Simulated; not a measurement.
Results of a calculation; reference values are marked as such.
Neutral aluminium, configuration [Ne] 3s2 3p1.

Code: a radial shooting solver on a logarithmic mesh with Libxc functionals. Model: scalar-relativistic Kohn-Sham, PBE, spin-unpolarised, spherical densities, point nucleus.

Energy parts (hartree):
| part | energy |
|---|---|
| total | -242.68469 |
| kinetic | 243.12631 |
| electron-nucleus | -580.36912 |
| Hartree | 112.98909 |
| exchange-correlation | -18.43097 |

Orbitals (lengths in bohr, moments of r in powers of bohr; r(90%) holds 90 % of the orbital's charge):
orbital	occ.	eigenvalue (hartree)	<r^2>	r(90%)
1s	2	-55.53354	0.01946	0.215
2s	2	-3.97500	0.4701	0.991
2p	6	-2.55934	0.4632	1.02
3s	2	-0.28491	7.554	3.90
3p	1	-0.09967	14.35	5.52

The highest occupied level is 3p at -2.712 eV. The density falls to 0.001 e/bohr^3 at r = 4.55 bohr. Summed over all electrons, <r^2> = 33.22 bohr^2, which gives a Langevin (diamagnetic) susceptibility term of -26.3 x 10^-6 cm^3/mol. For comparison, the ionisation energy in NIST's Atomic Spectra Database is 5.986 eV (measured). In exact Kohn-Sham theory the highest level is minus the ionisation energy, but local and semilocal functionals leave it too shallow, through self-interaction and a potential that decays too fast; potentials with the right tail come closer.

Beside tabulated values, note that spin-unpolarised runs miss the spin-polarisation part of the exchange energy of open shells.

Cost: the calculation behind this needed 0.07 s of wall time on one thread (processor not recorded).
